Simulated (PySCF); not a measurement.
Four-centre ligand exchange

Start structure (CH₈FNSi, closed shell), relaxed at PBE0-D4/def2-TZVP:

```
12
angstrom
Si -1.6424 0.2533 0.0632
F -1.9241 -1.1940 0.7279
H -1.2230 0.2518 -1.3631
H -0.9289 1.2410 0.9147
H -3.0480 0.7713 0.0199
H 0.7296 -0.9353 1.1610
N 0.5620 -0.6984 0.1906
C 1.5828 0.1998 -0.3242
H 0.5376 -1.5691 -0.3262
H 1.5587 1.1303 0.2459
H 1.3507 0.4446 -1.3622
H 2.5980 -0.2078 -0.2819
```

The step: CH₅N ([CH3][NH2]) + SiH₃F ([F][SiH3]) → CH₇NSi ([CH3][NH][SiH3]) + HF; bonds formed: Si1–N7, F2–H6; bonds broken: Si1–F2, H6–N7. Program: PySCF 2.14 with density fitting (its default auxiliary sets; JK sets also for MP2 and CCSD(T)). Basis: def2-TZVPP and def2-QZVPP. Cores are frozen in the correlated methods. Extrapolation: Hartree–Fock as exp(−7.88 √X), correlation as X^−2.97. Energies below are by CCSD(T) at an estimated basis limit (MP2 extrapolated from triple and quadruple zeta, plus CCSD(T) − MP2 in triple zeta).

What are the electronic barrier and the energy of the step, from the start structure to the end structure? (An estimate is asked for; the value comes from the calculation.)

By the calculation: Barrier 120.3 kJ/mol; step energy 56.2 kJ/mol (uphill); reverse barrier, their difference, 64.1 kJ/mol. Barrier and step energy count from the start structure, the reverse barrier from the end structure.

The saddle point: One imaginary mode of 577i cm⁻¹.
```tsv
pair	start (Å)	saddle (Å)	end (Å)
Si1–N7	2.40	1.85	1.75
F2–H6	2.70	1.25	0.96
Si1–F2	1.62	2.19	3.57
H6–N7	1.01	1.17	1.66
```

Zero-point energy (harmonic, PBE0-D4): ZPE is 248.7 kJ/mol at the start and 239.7 kJ/mol at the saddle, so the barrier goes from 120.3 to 111.3 kJ/mol.

The T1 diagnostic stays at or below 0.012.

The step is the kind of exchange with an N–H group that builds nitride films in atomic layer and chemical vapour deposition.

Labels in which every atom is bracketed show which atoms are joined, not bond orders.

For scale, one of the runs: CCSD(T)/def2-TZVPP, 247 basis functions, launched by `OMP_NUM_THREADS=4 python run.py`. Hardware: 4 CPU threads of an Arm Neoverse V1, shared host. Wall time 21 min; peak host memory 5.4 GiB.
